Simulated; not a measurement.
Consider the ligand exchange at the In–C bond: `F[CH2][InH][F]` + `N#CO` → `N#C[O][InH][F]` + `CF`.

Gas-phase electronic energies from the program, PBE0-D4/def2-TZVP geometries. CCSD(T)/CBS is the MP2 limit (def2-TZVPP, def2-QZVPP) plus CCSD(T) − MP2 in def2-TZVPP, frozen cores. This one scheme is used for every species. Functionals use def2-TZVPP. HSE06 is defined as in plane-wave codes. Elements past krypton have def2 core potentials. For In outer-core shells are correlated without core-valence functions, which leaves a few kJ/mol of doubt a bond. One conformer a species, not always the lowest.

Q: Is it downhill or uphill in electronic energy at CCSD(T)/CBS, and by how much? (Best estimate.)

A: Computed: Downhill: ΔE = -1.05 eV.

Q: What do these levels give: ωB97M-V, HSE06, MP2/def2-SVP, CCSD(T)/def2-SVP, HF/def2-QZVPP, MP2/CBS(def2)? (Best estimate.)

A: The calculation gave: ωB97M-V -0.98, HSE06 -0.95, MP2/def2-SVP -1.22, CCSD(T)/def2-SVP -1.15, HF/def2-QZVPP -1.27, MP2/CBS(def2) -1.08 eV.

Largest T1 diagnostic among the species: 0.017.

From PBE to PBE0 (25 % exact exchange), in def2-TZVPP and without D4, ΔE moves by −0.04 eV. In def2-TZVPP, CCSD(T) changes the Hartree–Fock value by +0.22 eV (the triples alone add +0.00 eV) and MP2 changes it by +0.19 eV. Leaving LDA and LC-ωPBE aside and taking each functional with its dispersion term where it has one, the values, not all of them listed here, spread over 0.18 eV, from BHLYP-D4 to PBE-D4. LDA lies +0.09 eV from PBE without D4.

Wall-clock times of runs on species here (4 to 7 atoms): BHLYP-D4/def2-TZVPP single point (4 runs), 0.6 to 3.7 s each; CCSD(T)/def2-SVP single point (4 runs), 0.25 to 8 s each; MP2/def2-QZVPP single point (2 runs), 13 to 18 s each; PBE0-D4/def2-TZVP vibrational analysis (4 runs), 7.5 s to 2.2 min each. They ran on 2 threads of various AMD EPYC and Arm Neoverse processors (where recorded). Some hosts were shared with other jobs. The program was a development build.
